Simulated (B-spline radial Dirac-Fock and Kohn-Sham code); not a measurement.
## Auger decay of the M4 hole in No³⁺

System: No³⁺ in the configuration [Rn] 5f13, inside a Watson sphere of charge -3 and radius 2 Å (a model of the Madelung potential; inside it an electron's potential energy is raised by 21.6 eV).

These are calculated numbers from a B-spline atomic structure program; the model is one-electron (LDA, Dirac) transition rates at Dirac-Fock energies. Kinetic energies are configuration averages from the vacuum level; the two-hole energies are estimated from single-hole states.

| transition | kinetic energy (eV) | width (meV) | share (%) |
| --- | --- | --- | --- |
| M4-M5O4 | 77.71 | 211 | 4.4 |
| M4-M5O6 | 243.9 | 234 | 4.9 |
| M4-N1N4 | 1719.9 | 123 | 2.6 |
| M4-N2N4 | 1932.8 | 111 | 2.3 |
| M4-N1N6 | – | 84.5 | 1.8 |
| M4-N3N4 | 2351.0 | 201 | 4.2 |
| M4-N2N6 | – | 75.3 | 1.6 |
| M4-N2N7 | – | 46.6 | 1.0 |
| M4-N4N4 | 2675.2 | 191 | 4.0 |
| M4-N4N5 | 2749.0 | 368 | 7.7 |
| M4-N4N6 | – | 241 | 5.1 |
| M4-N4N7 | – | 279 | 5.9 |
| M4-N5N6 | – | 295 | 6.2 |
| M4-N4O3 | 3543.3 | 50.7 | 1.1 |
| M4-N4O4 | 3675.5 | 68.4 | 1.4 |
| M4-N6N6 | – | 293 | 6.2 |
| M4-N4O5 | 3691.6 | 77.5 | 1.6 |
| M4-N6N7 | – | 833 | 17.5 |
| M4-N5O4 | 3748.8 | 51.5 | 1.1 |
| M4-N6O4 | – | 37.4 | 0.8 |
| M4-N6O5 | – | 58.5 | 1.2 |
| M4-N6O6 | – | 58.9 | 1.2 |
| M4-N6O7 | – | 89.9 | 1.9 |
| M4-N7O6 | – | 71.2 | 1.5 |

A dash stands for an energy that rests on an unreliable hole state.

The listed channels hold 87 % of the non-radiative rate. Summed by principal shells, of 4.77 eV in all: MNN 68.3 %, MNO 18.9 %, MMO 10.5 %, MOO 1.3 %, MNP 0.6 %, MMP 0.2 %.
